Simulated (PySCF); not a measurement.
Working with the constants of NaAt⁺

r²SCAN constants of NaAt⁺, ²Π (doublet), unpaired electrons π ↑ (PySCF, scalar-relativistic core potentials, basis sets Na aug-cc-pVDZ, At aug-cc-pVDZ-PP with ECP60; masses 22.9898 and 209.9871 u):

| Item | Value |
| --- | --- |
| ωe | 124.5 cm⁻¹ |
| ωexe | 1.05 cm⁻¹ |
| Be | 0.078202 cm⁻¹ |
| αe | 0.000804 cm⁻¹ |

Task: What force constant and bond length do these constants imply?

Result: Reduced mass μred = 20.721 u; k = 5.8918×10⁻⁷·μred·ωe² (u, cm⁻¹, mdyn/Å) = 0.189 mdyn/Å; Re = √(16.8576/(μred·Be)) (u, cm⁻¹, Å) = 3.225 Å.

Task: Estimate the centrifugal constant D from the Kratzer relation and find the Dunham coefficient a1.

Result: D = 4Be³/ωe² = 1.23e-07 cm⁻¹; a1 = −1 − αeωe/(6Be²) = -3.73.

Spin–orbit coupling is left out, which matters for elements this heavy, above all for dissociation energies. The state is the lowest determinant that a PBE0 search found; another state may lie lower at other levels.
